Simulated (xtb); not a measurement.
xtb input:

```bash
xtb mol.xyz --gfn 1 --sp --chrg 0 --uhf 0
```
mol.xyz:
```
3

Zn     0.00000000     0.00000000     0.00000000
H     -0.00000000    -0.00000000    -1.54404455
H      0.00000000     0.00000000     1.54404455
```

Which total energy does the run end on?

-1.87661 Eh (GFN1-xTB).
